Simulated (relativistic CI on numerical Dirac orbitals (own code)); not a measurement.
**Sensitivity of the levels of Ds60+ to α and to the nuclear radius**

These numbers are calculated, not measured: Dirac-Coulomb-Breit CI, KLI orbitals optimised for each configuration, derivatives by finite differences, unscaled Slater integrals, QED left out (own radial code, finite nucleus).

Configurations in the expansion (outside the closed core [Ar] 3d10 4p6 4d10): 4s2 4f4, 4s2 4f3 5s, 4s2 4f3 5p, 4s2 4f2 5s2, 4s 4f5, 4f4 5s2. Levels of other configurations are missing.

With x = (α/α₀)² − 1 an excitation energy changes as ω = ω₀ + qx; K = 2q/ω₀ is the relative enhancement. Terms are leading LS components, so labels can repeat. The field-shift factor is F = δν/δ⟨r²⟩ for the transition from the lowest level.

Lowest level 4s2 4f4 3H_4.

```tsv
Level	ω₀ (cm⁻¹)	q (cm⁻¹)	F (GHz/fm²)
4s2 4f4 3F_2	62355	-2621	2.85
4s2 4f4 3P_0	199418	6490	14.1
4s2 4f4 5I_5	277963	296200	95.6
4s2 4f4 5I_4	312435	289700	95.9
4s2 4f4 5F_1	329122	295700	98.1
4s2 4f4 3K_6	333232	296500	99.8
4s2 4f4 3L_7	339875	287300	98.1
4s2 4f4 3M_8	343764	280900	97.1
4s2 4f4 3G_3	345288	292100	98.6
4s2 4f4 5G_2	350709	293100	99.1
4s2 4f4 5G_3	359697	295200	100
4s2 4f4 3P_2	375428	298900	102
4s2 4f4 3I_5	397200	293700	103
```

At this charge energies of transitions that change n are usually good to better than 1 %, and those within a shell (Δn = 0) to a few per cent.

**Question.** Which transition from the lowest level has the largest |K|?

**Answer.** 4s2 4f4 5I_5 at 277963 cm⁻¹, K = 2.13.
